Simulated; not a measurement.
The numbers below are computed, except where a source is named.
All-electron atom: S V in [He] 2s1.5 2p6 3s2 3p0.5 (fractional occupations, a model configuration). Level of theory: non-relativistic Kohn-Sham, XLYP, spin-polarised, spherical densities, point nucleus; open shells are filled with parallel spins first (a radial shooting solver on a logarithmic mesh with Libxc functionals).

Unscreened Slater integrals over Kohn-Sham orbitals (hartree). They are taken over the spin-up orbitals. Empty in this configuration: 3d.

integral,value
"F0(3p,3p)",0.58995
"F2(3p,3p)",0.30174
"F0(3p,3s)",0.60781
"G1(3p,3s)",0.40777
"F0(3p,2p)",0.79470
"F2(3p,2p)",0.15744
"G0(3p,2p)",0.065312
"G2(3p,2p)",0.066402
"F0(3p,2s)",0.78253
"G1(3p,2s)",0.050438
"F0(3p,3d)",0.56048
"F2(3p,3d)",0.28062
"G1(3p,3d)",0.34794
"G3(3p,3d)",0.21599
"F0(3s,3s)",0.62782
"F0(3s,2p)",0.82849
"G1(3s,2p)",0.070582
"F0(3s,2s)",0.81921
"G0(3s,2s)",0.056205
"F0(3s,3d)",0.57687
"G2(3s,3d)",0.27187
"F0(2p,2p)",2.1139
"F2(2p,2p)",0.98219
"F0(2p,2s)",1.9909
"G1(2p,2s)",1.1766
"F0(2p,3d)",0.71203
"F2(2p,3d)",0.12776
"G1(2p,3d)",0.086989
"G3(2p,3d)",0.049091
"F0(2s,2s)",1.9096
"F0(2s,3d)",0.71075
"G2(2s,3d)",0.072896
"F0(3d,3d)",0.53748
"F2(3d,3d)",0.26896
"F4(3d,3d)",0.17200

Derived for the open shells (J is the average intra-shell exchange parameter used in DFT+U). 3p: J = F2/5 = 0.06035 hartree.

Run time: the run behind this took 0.12 s of wall time on one thread of Arm Neoverse V2. The host was shared, so the time is rough.
